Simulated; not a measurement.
Program: an electronic-structure code.

The input (input.yaml):

```yaml
crystal:
  periodic: [false, false, false]
  atoms:
    - { symbol: B, position_ang: [0.053283, -0.197949, 0.102949] }
    - { symbol: "N", position_ang: [0.008537, -0.095372, 1.544474] }
    - { symbol: H, position_ang: [-0.834786, -0.431246, 2.001381] }
    - { symbol: H, position_ang: [0.838254, -0.313429, 2.087021] }
    - { symbol: "N", position_ang: [1.242931, -0.169936, -0.638404] }
    - { symbol: H, position_ang: [2.150179, 0.017212, -0.233573] }
    - { symbol: H, position_ang: [1.225456, -0.103952, -1.64849] }
    - { symbol: F, position_ang: [-1.124965, -0.308565, -0.533815] }
    - { symbol: F, position_ang: [-0.036973, 2.550164, 1.145346] }
    - { symbol: H, position_ang: [-0.065616, 1.651473, 1.451811] }
basis:
  gaussian: { orbitals: def2-SVP }
hamiltonian:
  xc: b3lyp
  dispersion: d4
neb:
  order_check: false
  images: 9
  f_tol: 0.05
  max_iterations: 8
  final_atoms:
    - { symbol: H, position_ang: [-0.78990686, 0.72017914, 2.17797705] }
    - { symbol: F, position_ang: [0.27639181, 1.95530568, 0.10049466] }
    - { symbol: F, position_ang: [-1.11744804, 0.17679113, -0.42835215] }
    - { symbol: H, position_ang: [2.03412911, 0.40343009, -0.78785221] }
    - { symbol: H, position_ang: [1.04768361, -0.8640641, -1.1583888] }
    - { symbol: "N", position_ang: [1.28065461, -0.18379428, -0.43916221] }
    - { symbol: H, position_ang: [0.84841409, 0.41260663, 2.20250768] }
    - { symbol: H, position_ang: [-0.20906205, -0.80251698, 1.83431527] }
    - { symbol: "N", position_ang: [-0.03216299, 0.19852348, 1.73084203] }
    - { symbol: B, position_ang: [0.11760673, 0.58193921, 0.0463187] }
  initial_path: idpp
```

Launched with:

```bash
$ dft run input.yaml --threads 2 --pin off --max-ram 3072MiB --backend cpu --events-out ev --progress --plain --runs-dir out
```

Q: What does the program answer?

A: The program refused the input.

```
Error: 8 input errors — fix all and re-run
  1. invalid value for `neb.final_atoms`: atom 0 is H but atom 0 of crystal.atoms is B — the final endpoint must list the same atoms in the same order
  2. invalid value for `neb.final_atoms`: atom 1 is F but atom 1 of crystal.atoms is N — the final endpoint must list the same atoms in the same order
  3. invalid value for `neb.final_atoms`: atom 2 is F but atom 2 of crystal.atoms is H — the final endpoint must list the same atoms in the same order
  4. invalid value for `neb.final_atoms`: atom 4 is H but atom 4 of crystal.atoms is N — the final endpoint must list the same atoms in the same order
  5. invalid value for `neb.final_atoms`: atom 5 is N but atom 5 of crystal.atoms is H — the final endpoint must list the same atoms in the same order
  6. invalid value for `neb.final_atoms`: atom 7 is H but atom 7 of crystal.atoms is F — the final endpoint must list the same atoms in the same order
  7. invalid value for `neb.final_atoms`: atom 8 is N but atom 8 of crystal.atoms is F — the final endpoint must list the same atoms in the same order
  8. invalid value for `neb.final_atoms`: atom 9 is B but atom 9 of crystal.atoms is H — the final endpoint must list the same atoms in the same order
```

The B3LYP-D4/def2-SVP path search behind this (10 atoms in its input) lasted 0.02 s of wall time on 2 threads of Intel Xeon 6975P-C (Granite Rapids). The host was shared, so the time is rough. The program was a development build.
